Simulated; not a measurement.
Single points on trans-[V(NCS)2(ox)2]2- (VC6S2N2O8²⁻).

```yaml
crystal:
  periodic: [false, false, false]
  atoms:
    - {symbol: C, position_ang: [-0.000948, -0.012652, 3.199377]}
    - {symbol: C, position_ang: [-0.005795, 0.010927, -3.199591]}
    - {symbol: C, position_ang: [2.477369, 1.351259, -0.002936]}
    - {symbol: C, position_ang: [1.359443, 2.473092, -0.001371]}
    - {symbol: C, position_ang: [-2.474245, -1.350662, 0.002823]}
    - {symbol: C, position_ang: [-1.355788, -2.472095, 0.001888]}
    - {symbol: N, position_ang: [0.003645, -0.000001, 2.003547]}
    - {symbol: N, position_ang: [-0.002349, 0.001142, -2.003748]}
    - {symbol: O, position_ang: [1.927574, 0.157847, -0.002674]}
    - {symbol: O, position_ang: [3.670569, 1.613712, -0.003480]}
    - {symbol: O, position_ang: [1.626061, 3.665258, -0.001588]}
    - {symbol: O, position_ang: [0.164297, 1.926502, -0.000907]}
    - {symbol: O, position_ang: [-1.924798, -0.157046, 0.002713]}
    - {symbol: O, position_ang: [-3.667363, -1.613490, 0.004137]}
    - {symbol: O, position_ang: [-1.621990, -3.664404, 0.001648]}
    - {symbol: O, position_ang: [-0.160831, -1.925077, 0.000497]}
    - {symbol: S, position_ang: [-0.005988, -0.027448, 4.824815]}
    - {symbol: S, position_ang: [-0.010123, 0.022327, -4.825054]}
    - {symbol: V, position_ang: [0.001281, 0.000799, -0.000086]}
basis:
  gaussian: {orbitals: def2-SVP, initial_orbitals: start.molden}
total_charge: -2
magnetization: {spin_polarized: true, initial_magnetization: 1}
hamiltonian: {xc: pbe, dispersion: d4}
scf: {omitted_lower_state_checks: [starts]}
output: {orbitals: {seedname: orbitals}}
```

The file start.molden holds the orbitals of an earlier run on this structure, at another level or in another basis.

```sh
$ dft run in.yaml --threads 2 --pin off --events-out ev --progress --plain --max-ram 22528MiB --backend cuda --devices 0, --max-vram 18GiB
```

Output, abridged:

```
Functional definition: PBE
3228 factors; their error is unknown
mean field evaluation 1: about -72873.6333 eV, gradient 1.6e1 eV
mean field evaluation 2: about -72875.0734 eV, gradient 1.5e0 eV
mean field evaluation 4: about -72874.9442 eV, gradient 2.1e-1 eV
mean field evaluation 8: about -72874.9445 eV, gradient 1.3e-5 eV
mean field -72874.94447479 eV, -2678.1048130372 hartree, gradient 6.3e-6 eV, S^2 0.770539; 0 other end points of the search recorded, 0 dependent functions left out
reference -72874.94455261 eV, -2678.1048158968 hartree; 86, 85 occupied and 205, 206 virtual orbitals, 3228 factors
Total energy: -72875.82453948 eV, -2678.1371548180 hartree
Checks for a lower state left out: starts
```

Run time 4.7 s (2 threads of AMD EPYC 7R13 on a shared host and a share (18 GiB) of an NVIDIA H100 80GB HBM3), peak host memory 1 GiB.

Geometry: PBE-D4/def2-SVP.

A multiply charged anion in the gas phase is held together partly by the finite basis. The highest occupied level of the charge -2 doublet lies above zero (up to 1.54 eV). The electron is either unbound and held by the finite basis, or the level is raised by self-interaction error. Another isomer (doublet) lies 0.20 eV lower at PBE0-D4/def2-TZVP; other spin states weren't run for this one.
